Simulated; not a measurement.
Consider the redistribution: `F[Si]1(Cl)CCO1` + `CC[SiH2]P` → `C[Si]1(F)CCO1` + `P[SiH2]CCl`.

Program: an electronic-structure code. Geometries: PBE0-D4/def2-TZVP. ΔE: electronic, gas phase. CCSD(T)/CBS adds triple-zeta CCSD(T) − MP2 to the extrapolated MP2 energy (def2 sets, frozen cores). One conformer a species, not always the lowest.

```
             level  ΔE (kcal/mol)
     HF/def2-TZVPP           29.6
SCS-MP2/def2-TZVPP           28.9
CCSD(T)/def2-TZVPP           28.5
     MP2/CBS(def2)           29.4
```

Q: What does CCSD(T)/CBS give? (Best estimate.)

A: The calculation gave: +28.3 kcal/mol. The listed levels differ from it by 1.3, 0.6, 0.2, 1.1 kcal/mol.

Largest T1 diagnostic among the species: 0.012.

From PBE to PBE0 (25 % exact exchange), in def2-TZVPP and without D4, ΔE moves by +1.0 kcal/mol.

CCSD(T)/CBS has its own doubt, a few kJ/mol and more with outer-core shells, so smaller differences from it don't rank the levels.

Wall times of runs on species here: PBE0-D4/def2-TZVP vibrational analysis (2 runs), 2.8 to 3.4 min each. They ran on 2 to 4 threads of Arm Neoverse V1 (where recorded). Some shared hosts; development build.
